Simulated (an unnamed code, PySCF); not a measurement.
Energy difference 2 R1 → P1 + P2, each structure at its B3LYP-D3(BJ)/def2-TZVP stationary point, reached from a drawn start (curvature not checked).
P1: Br4MoO (SMILES [O]=[Mo]([Br])([Br])([Br])[Br]), charge 0, multiplicity 1.
R1, Br3MoO (SMILES [O]=[Mo]([Br])([Br])[Br]) (charge 0, multiplicity 2, Z-matrix in Å and degrees):
```
Mo
O 1 1.6588
Br 1 2.4123 2 114.92
Br 1 2.4124 2 114.65 3 -135.57
Br 1 2.4149 2 104.38 4 -111.98
```
P2, Br2MoO (SMILES [O]=[Mo]([Br])[Br]) (charge 0, multiplicity 3, Z-matrix in Å and degrees):
```
Mo
O 1 1.6576
Br 1 2.4302 2 120.11
Br 1 2.4305 2 120.11 3 -179.97
```

P less R. No zero-point or thermal terms; singlets are restricted closed shells; open shells are unrestricted; no spin–orbit coupling. The spin states of the d-block species are the ones drawn and need not be the lowest.

The values were computed with the unnamed code with Gaussian orbitals; PySCF for the D3/D4 terms. Each number belongs to the level named beside it. Elements past Kr take the def2 small-core potentials, without spin–orbit coupling.

One of these levels gives 29.41 kcal/mol for the reaction energy. Name it.
A) PBE-D3(BJ)/def2-TZVPP
B) B3LYP/def2-TZVPP
C) HF/def2-QZVPP

A, PBE-D3(BJ)/def2-TZVPP. The others give 40.51 (HF/def2-QZVPP), 34.78 (B3LYP/def2-TZVPP)

Doubts at one or more of the structures used: a spin-contaminated determinant (HF/def2-QZVPP).
